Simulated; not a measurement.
Reactions of CH6FNSn, SMILES `[CH3][SnH]([NH2])[F]`.

Computed with an electronic-structure code on PBE0-D4/def2-TZVP structures; ΔE is electronic, products minus reactants. CBS: MP2 limit from def2 TZ/QZ plus the TZ coupled-cluster correction, frozen cores. This one scheme is used for every species. DFT in def2-TZVPP. Open shells (•) are unrestricted, without spin–orbit coupling. Elements past krypton have def2 core potentials. For Sn outer-core shells are correlated without core-valence functions, which leaves a few kJ/mol of doubt a bond. One conformer a species, not always the lowest.

```
                                                        reaction  PBE-D4 (kcal/mol)  ωB97M-V (kcal/mol)  CCSD(T)/CBS(def2) (kcal/mol)
            `[CH3][SnH]([NH2])[F]` → `[CH3]`• + `[NH2][SnH][F]`•               66.6                71.7                          74.9
`[CH3][SnH]([NH2])[F]` + `BCC=N` → `BC(C)C=N` + `[NH2][SnH2][F]`                8.4                 8.2                           9.9
 `[CH3][SnH]([NH2])[F]` + ethanol → `CC[O][SnH]([CH3])[F]` + NH₃               -7.1                -6.6                          -7.5
    `[CH3][SnH]([NH2])[F]` + H₂O → `[CH3][SnH]([NH2])[OH]` + H–F               10.0                10.4                           9.2
      `[CH3][SnH]([NH2])[F]` + H₂O → `[NH2][SnH]([OH])[F]` + CH₄              -11.3               -11.2                         -10.3
                   `[CH3][SnH]([NH2])[F]` → `[CH3][Sn][F]` + NH₃                1.4                 4.8                           6.1
      `[CH3][SnH]([NH2])[F]` + H₂O → `[CH3][SnH]([OH])[F]` + NH₃               -7.3                -6.9                          -6.3
    `[CH3][SnH]([NH2])[F]` + HCl → `[CH3][SnH]([NH2])[Cl]` + H–F               -7.0                -7.1                          -8.3
      `[CH3][SnH]([NH2])[F]` + `OCS` → `COCS` + `[NH2][SnH2][F]`               12.1                13.3                          15.6
                   `[CH3][SnH]([NH2])[F]` → CH₄ + `[NH2][Sn][F]`              -19.1               -15.4                         -13.9
```

Largest T1 diagnostic: 0.018, for `[NH2][SnH][F]`•.

Wall times of runs on species here (2 to 15 atoms): PBE-D4/def2-TZVPP single point (21 runs), 0.2 to 4.6 s each on 2 to 4 threads, plus one NVIDIA H100 GPU for one of the runs; B97M-V/def2-TZVPP single point (16 runs), 0.45 to 12 s each on 2 to 4 threads; CCSD(T)/def2-TZVPP single point (21 runs), 0.25 s to 3.7 min each on 2 to 4 threads, plus one NVIDIA H100 GPU for 3 of the runs; PBE0-D4/def2-TZVP vibrational analysis (16 runs), 0.8 s to 2.7 min each on 2 to 4 threads. They ran on various AMD EPYC, Arm Neoverse and Intel Xeon processors (where recorded). Some hosts and some GPUs were shared with other jobs. The program was a development build.
